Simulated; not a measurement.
cis-V(H2O)2(ox)2 (C₄H₄O₁₀V). Charge 0, multiplicity 2. Geometry PBE-D4/def2-SVP.

Cartesian coordinates in Å:
```
C -2.262 -0.914 -1.308
C -2.644 -0.895 0.222
C 2.369 1.303 -0.731
C 1.264 2.409 -0.523
O 0.694 -2.074 0.221
O 0.583 0.174 2.117
O -0.966 -0.560 -1.427
O -3.011 -1.217 -2.198
O -3.723 -1.214 0.649
O -1.591 -0.468 0.939
O 1.839 0.094 -0.484
O 3.500 1.538 -1.066
O 1.429 3.586 -0.706
O 0.136 1.808 -0.091
V 0.019 -0.027 0.038
H 1.649 -1.944 0.023
H 0.349 -2.577 -0.547
H -0.240 -0.154 2.544
H 0.608 1.131 2.330
```

Single mean-field runs in def2-TZVP are fitted with def2-universal-jkfit.

(1) Estimate the α-spin orbital energies around the gap (eV) with PBE-D4/def2-SVP, PBE-D4/def2-TZVP, r2SCAN-D4/def2-TZVP, PBE0-D4/def2-TZVP, ωB97X-V/def2-TZVP.

Answers

(1) 
| orbital | PBE-D4/def2-SVP | PBE-D4/def2-TZVP | r2SCAN-D4/def2-TZVP | PBE0-D4/def2-TZVP | ωB97X-V/def2-TZVP |
| --- | --- | --- | --- | --- | --- |
| HOMO−13 | -10.08 | -10.42 | -10.91 | -12.42 | -15.09 |
| HOMO−12 | -9.51 | -9.75 | -10.20 | -11.67 | -14.31 |
| HOMO−11 | -9.33 | -9.58 | -10.02 | -11.41 | -14.02 |
| HOMO−10 | -9.31 | -9.57 | -10.01 | -11.38 | -13.97 |
| HOMO−9 | -8.89 | -9.13 | -9.54 | -11.01 | -13.69 |
| HOMO−8 | -8.79 | -9.04 | -9.46 | -10.86 | -13.39 |
| HOMO−7 | -8.63 | -8.89 | -9.25 | -10.45 | -12.90 |
| HOMO−6 | -8.40 | -8.66 | -9.04 | -10.33 | -12.82 |
| HOMO−5 | -8.10 | -8.34 | -8.70 | -9.87 | -12.30 |
| HOMO−4 | -7.60 | -7.84 | -8.24 | -9.60 | -12.11 |
| HOMO−3 | -7.39 | -7.63 | -8.02 | -9.37 | -11.83 |
| HOMO−2 | -6.70 | -6.96 | -7.29 | -8.80 | -11.43 |
| HOMO−1 | -6.63 | -6.89 | -7.21 | -8.42 | -10.84 |
| HOMO | -5.66 | -5.85 | -6.58 | -8.39 | -10.82 |
| LUMO | -5.03 | -5.21 | -5.36 | -4.68 | -2.61 |
| LUMO+1 | -4.89 | -5.07 | -5.29 | -4.62 | -2.59 |
| LUMO+2 | -3.14 | -3.39 | -3.32 | -2.65 | -0.61 |
| LUMO+3 | -2.87 | -3.14 | -3.13 | -2.36 | -0.34 |
| LUMO+4 | -2.62 | -2.89 | -2.85 | -2.01 | 0.34 |
| LUMO+5 | -2.49 | -2.71 | -2.81 | -1.97 | 0.38 |
| β HOMO | -6.63 | -6.89 | -7.22 | -8.44 | -10.83 |
| β LUMO | -4.52 | -4.72 | -4.71 | -4.04 | -2.04 |

Wall time of the runs with 19 atoms in the input: PBE-D4/def2-SVP single point, 2.5 s; PBE-D4/def2-TZVP single point, 3.5 s; PBE0-D4/def2-TZVP single point, 3.6 s; r2SCAN-D4/def2-TZVP single point, 4.2 s; wB97X-V/def2-TZVP single point, 7 s. They ran on one NVIDIA H100 GPU, with 2 threads of AMD EPYC 7R13. Launch command: `dft run in.yaml --threads 2 --pin off --events-out ev --progress --plain --max-ram 31744MiB --backend cuda --devices 0, --max-vram 18GiB`. Each time covers all that its run computed. The hosts and some GPUs were shared, and the program was a development build.
